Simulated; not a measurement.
The numbers below are computed, except where a source is named.
Valence configurations of Es+ (all share [Rn]). Code: a radial shooting solver on a logarithmic mesh with Libxc functionals. Model: scalar-relativistic Kohn-Sham, PBE, spin-polarised, spherical densities, finite nucleus; open shells are filled with parallel spins first (spin-orbit coupling, left out, can overturn this in heavy ions); Fermi nuclear charge, rms radius 5.85 fm (estimated from 0.836 A^(1/3) + 0.57 fm). Energies are relative to 5f11 7s1; eigenvalues in eV for spin up.

\begin{tabular}{lrrrrrr}
valence & E (eV) & moment (Bohr magnetons) & e(5f) & e(6d) & e(7p) & e(7s) \\ \hline
5f11 7s1 & 0.000 & 4 & -12.029 & - & - & -9.823 \\
5f11.5 7s0.5 & 0.131 & 3 & -9.303 & - & - & -8.944 \\
5f12 & 0.960 & 2 & -6.846 & - & - & - \\
5f10.5 7s1.5 & 1.122 & 4 & -14.985 & - & - & -10.431 \\
5f10.5 6d0.5 7s1 & 2.082 & 5 & -14.343 & -7.514 & - & -10.380 \\
5f11 6d1 & 3.131 & 4 & -11.073 & -6.141 & - & - \\
5f11 7p1 & 4.446 & 4 & -13.740 & - & -6.323 & - \\
5f10 6d1 7s1 & 4.740 & 6 & -16.665 & -8.257 & - & -10.864 \\
5f10 7s1 7p1 & 7.453 & 6 & -19.676 & - & -7.153 & -12.437 \\
5f10 7p2 & 12.737 & 6 & -21.264 & - & -7.907 & - \\
\end{tabular}

NIST lists [Rn] 5f11 7s1 as the ground configuration; this level of theory agrees among the configurations tried. The energies are those of spherical high-spin densities, not of single terms.

Time and hardware: 10 timed runs behind this took 0.47 to 0.49 s of wall time each (median 0.47 s), on one thread (processor not recorded).
